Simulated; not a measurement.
Program: an electronic-structure code. Geometries: PBE0-D4/def2-TZVP. ΔE: electronic, gas phase. CBS: MP2 limit from def2 TZ/QZ plus the TZ coupled-cluster correction, frozen cores. DFT in def2-TZVPP. def2 core potentials past Kr. For Cd, Te outer-core shells are correlated without core-valence functions, which leaves a few kJ/mol of doubt a bond. One conformer a species, not always the lowest.

`C[S][Cd][OH]` + `NB(O)[TeH]` → `C[S][Cd][NH2]` + `OB(O)[TeH]`  (redistribution)

```tsv
level	ΔE (kJ/mol)
B97M-V	-3.9
B2PLYP	-4.5
PBE	-5.0
CCSD(T)/def2-TZVPP	-8.6
```

Task: What does CCSD(T)/CBS give? (An estimate is asked.)

Result: Computed: -3.0 kJ/mol. The listed levels differ from it by -0.9, -1.5, -2.0, -5.6 kJ/mol.

Largest T1 diagnostic among the species: 0.015.

Leaving LDA and LC-ωPBE aside and taking each functional with its dispersion term where it has one, the values, not all of them listed here, spread over 5.3 kJ/mol, from PBE-QIDH to BLYP-D4. LDA lies −3.3 kJ/mol from PBE without D4. In def2-TZVPP, CCSD(T) changes the Hartree–Fock value by −6.9 kJ/mol (the triples alone add −1.6 kJ/mol) and MP2 changes it by −8.3 kJ/mol. At CCSD(T), def2-SVP lies −7.6 kJ/mol from the extrapolated value and def2-TZVPP −5.6 kJ/mol.

CCSD(T)/CBS has its own doubt, a few kJ/mol and more with outer-core shells, so smaller differences from it don't rank the levels.

Wall-clock times of runs on species here (7 to 9 atoms): BLYP-D4/def2-TZVPP single point (4 runs), 1.6 to 2 s each; CCSD(T)/def2-TZVPP single point (4 runs), 1.8 to 4.1 min each. They ran on 2 to 4 threads of various AMD EPYC and Arm Neoverse processors (where recorded). Some hosts were shared with other jobs. The program was a development build.
